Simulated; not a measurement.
C₃H₈AlF₂N (`CC[N](C)[Al]([F])[F]`), relaxed with RKS PBE-D4/def2-SVP from a rough embedded geometry. The force threshold is 0.03 eV/Å; the program also tests the step.

Total charge 0; spin multiplicity 1.

Start:

```xyz
15

C     1.494    1.084   -0.933
C     0.956   -0.088   -0.074
N    -0.394    0.200    0.507
C    -0.591   -0.780    1.635
Al   -1.774   -0.070   -0.816
F    -2.034   -1.695   -1.585
F    -2.829    1.284   -1.291
H     1.443    1.985   -0.258
H     2.456    0.896   -1.254
H     0.794    1.244   -1.805
H     0.939   -1.010   -0.718
H     1.698   -0.273    0.730
H    -0.606   -1.758    1.369
H    -1.667   -0.505    2.064
H     0.115   -0.515    2.427
```

Question: By how much does the energy fall, and how many steps does the optimiser take? (Estimate.)

Answer: Computed: 154.61 kJ/mol, in 28 steps.

Question: Which bonds change most? (Estimate.)

Answer: the program gave: N3–Al5 from 1.931 to 1.779 Å; Al5–F6 from 1.817 to 1.671 Å; Al5–F7 from 1.782 to 1.673 Å; C4–H13 from 1.014 to 1.116 Å.

Question: Give the relaxed structure. (Best estimate.)

Answer: the program gave:
```xyz
15

C     1.390    0.559   -1.265
C     1.046   -0.080    0.075
N    -0.382   -0.154    0.351
C    -0.687   -0.754    1.645
Al   -1.724    0.383   -0.686
F    -1.549    1.075   -2.197
F    -3.276    0.173   -0.100
H     1.023    1.605   -1.327
H     2.488    0.579   -1.410
H     0.948   -0.002   -2.114
H     1.486   -1.108    0.119
H     1.551    0.489    0.896
H    -0.298   -1.798    1.718
H    -1.782   -0.789    1.810
H    -0.233   -0.177    2.485
```
